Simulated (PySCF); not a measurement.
Cost against result

Saddle point of CH₅ClOSi, singlet (SiHCl ([SiH][Cl]) + CH₄O ([CH3][OH]) → CH₅ClOSi ([CH3][O][SiH2][Cl]); bonds formed: Si1–H3; dative contacts that become bonds: Si1–O4; bonds broken: H3–O4), PBE0-D4/def2-TZVP structure:

```
9
angstrom
Si -1.1179 -0.4460 -1.1750
Cl 0.5623 -1.4760 -1.8506
H -0.8804 1.1179 -0.7303
O -0.5551 0.4783 0.3010
C 0.7416 0.4767 0.8983
H -1.9448 -1.5664 -0.6168
H 1.5235 0.5763 0.1426
H 0.8774 -0.4675 1.4286
H 0.7935 1.3066 1.6022
```

Barriers are electronic and count from the start structure reached by relaxing down the imaginary mode.

Program: PySCF 2.14 with density fitting (its default auxiliary sets; JK sets also for MP2 and CCSD(T)). Basis: as named in each row. Cores are frozen in the correlated methods. B3LYP uses VWN-RPA correlation. Extrapolation: Hartree–Fock as exp(−7.88 √X), correlation as X^−2.97.

Times are rough, for one single point on 4 threads of a shared host (AMD EPYC 9R45).

The estimate by CCSD(T) at an estimated basis limit (MP2 extrapolated from triple and quadruple zeta, plus CCSD(T) − MP2 in triple zeta) is 117.4 kJ/mol.

```csv
method,basis,time (s),barrier (kJ/mol),method less estimate
HF,STO-3G,under 1,264.2,146.8
B3LYP-D4,6-31G,2,156.1,38.7
PBE0-D4,def2-SVP,2,111.8,-5.6
PBE-D4,def2-SVP,2,89.5,-27.9
MP2,def2-QZVPP,2,107.5,-9.9
SPW92,def2-TZVPP,3,76.4,-41.0
PBE0-D4,def2-TZVPP,4,106.3,-11.0
B3LYP-D4,def2-TZVPP,4,111.2,-6.2
BHLYP-D4,def2-TZVPP,4,134.0,16.6
PBE-D4,def2-TZVPP,5,87.0,-30.4
r2SCAN-D4,def2-TZVPP,8,90.3,-27.1
CCSD(T),def2-SVP,9,131.1,13.8
wB97M-V,def2-TZVPP,120,122.1,4.7
CCSD(T),def2-TZVPP,150,119.1,1.8
```

All methods are single points on the PBE0-D4 structures.

No T1 diagnostic of these runs exceeds 0.014. The restricted Hartree–Fock reference is unstable towards an unrestricted one at one or more of these structures.

Losses and insertions of silylenes and their heavier kin drive the gas-phase chemistry of silicon and germanium vapour deposition.

Labels in which every atom is bracketed show which atoms are joined, not bond orders.
